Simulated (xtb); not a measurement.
Someone meant to run GFN2-xTB (xtb) on C$_{4}$H$_{9}$LiO, singlet, geometry from GFN2-xTB (such geometries of metal compounds can be far from the true shape), atoms displaced at random by about 0.06 Å a coordinate.

xtb was given this input:
```
$ xtb mol.xyz --gfn 2 --chrg 0 --uhf 0 --ohess --alpb dmo --json

# file mol.xyz
15

Li     1.01168658     1.86940202     1.92305011
O      0.37426672     0.74999316     0.87090845
C     -0.00961361    -0.06072760    -0.05271871
C      1.05127935    -1.17906988    -0.42320780
C     -1.39365964    -0.63693681     0.35247148
C     -0.33262795     0.56547632    -1.47018668
H      0.66407672    -1.99828991    -1.03251648
H      1.26461397    -1.68006681     0.63643441
H      1.81778284    -0.72730477    -0.73428357
H     -1.12452725    -1.22180693     1.43927847
H     -1.77917940    -1.38573705    -0.22903548
H     -2.01456827     0.04071704     0.49788769
H      0.57608499     1.14514678    -1.78318001
H     -1.06784991     1.40457814    -1.25315521
H     -0.61520335    -0.05411426    -2.22475304
```

What the program printed (banner, timings and long lists left out):

```
   ID    Z sym.   atoms
    1    3 Li     1
    2    8 O      2
    3    6 C      3-6
    4    1 H      7-15

           -------------------------------------------------
          |                Calculation Setup                |
           -------------------------------------------------

########################################################################
[ERROR] Program stopped due to fatal error
-2- Could not setup defaults
-1- solv_model_loadInternalParam: solvent: 'dmo' is not parametrized
########################################################################
```

Why isn't this the intended calculation, and what should change?

The solvent name is misspelt. The program stops before any SCF cycle: `-1- solv_model_loadInternalParam: solvent: 'dmo' is not parametrized`. Mend: a solvent from the ALPB list, or none as in the mended run.
```diff
-$ xtb mol.xyz --gfn 2 --chrg 0 --uhf 0 --ohess --alpb dmo --json
+$ xtb mol.xyz --gfn 2 --chrg 0 --uhf 0 --ohess --json
```
The mended run converges to -17.53013 Eh.
